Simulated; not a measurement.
Results of a calculation; reference values are marked as such.
All-electron atom: the berkelium ion Bk7+ in [Rn] 5f4 (the NIST ground configuration).

Level of theory: scalar-relativistic Kohn-Sham, PBE, spin-polarised, spherical densities, point nucleus; open shells are filled with parallel spins first (spin-orbit coupling, left out, can overturn this in heavy ions) (a radial shooting solver on a logarithmic mesh with Libxc functionals).

Energy parts (eV):
| part | energy |
|---|---|
| total | -872569.96 |
| kinetic | 1054121.45 |
| electron-nucleus | -2225056.62 |
| Hartree | 312407.90 |
| exchange-correlation | -14042.70 |

Orbitals (lengths in bohr, moments of r in powers of bohr; r(max) is where P^2 peaks; r(90%) holds 90 % of the orbital's charge):
orbital,occ.,eigenvalue (eV),<r>,r(90%),r(max)
1s up,1,-132479.1,0.01257,0.0234,0.007334
1s down,1,-132479.1,0.01257,0.0234,0.007334
2s up,1,-25371.90,0.05275,0.0827,0.04435
2s down,1,-25371.88,0.05275,0.0827,0.04435
2p up,3,-20647.41,0.05000,0.0819,0.03857
2p down,3,-20647.39,0.05000,0.0819,0.03857
3s up,1,-6595.466,0.1363,0.200,0.1260
3s down,1,-6594.820,0.1363,0.200,0.1260
3p up,3,-5301.738,0.1420,0.212,0.1303
3p down,3,-5301.053,0.1419,0.212,0.1303
3d up,5,-4278.026,0.1295,0.200,0.1068
3d down,5,-4277.488,0.1295,0.200,0.1068
4s up,1,-1811.791,0.2935,0.419,0.2799
4s down,1,-1811.384,0.2935,0.419,0.2799
4p up,3,-1390.434,0.3187,0.460,0.3020
4p down,3,-1390.098,0.3187,0.460,0.3021
4d up,5,-1000.868,0.3297,0.487,0.3046
4d down,5,-1000.491,0.3297,0.486,0.3046
4f up,7,-599.8143,0.3212,0.494,0.2617
4f down,7,-599.1995,0.3211,0.494,0.2618
5s up,1,-494.5046,0.5992,0.843,0.5734
5s down,1,-492.4739,0.5981,0.842,0.5727
5p up,3,-360.3889,0.6756,0.958,0.6397
5p down,3,-357.7854,0.6742,0.956,0.6386
5d up,5,-227.7865,0.7750,1.12,0.7132
5d down,5,-224.7633,0.7738,1.12,0.7115
5f up,4,-103.2539,1.007,1.52,0.8525
5f down,0,-100.2411,1.014,1.54,0.8512
6s up,1,-149.3111,1.234,1.73,1.167
6s down,1,-146.8237,1.242,1.74,1.171
6p up,3,-111.5548,1.450,2.04,1.360
6p down,3,-109.7695,1.462,2.06,1.368
6d up,0,-74.3693,1.819,2.58,1.678
6d down,0,-73.3492,1.837,2.61,1.692
7s up,0,-65.2888,2.388,3.30,2.333
7s down,0,-64.6791,2.405,3.32,2.350

The highest occupied level is 5f up at -103.25 eV. The density falls to 0.001 e/bohr^3 at r = 2.93 bohr. Spin moment in Bohr magnetons: 4.

The calculation behind this took 0.5 s (wall time) on one thread (processor not recorded).
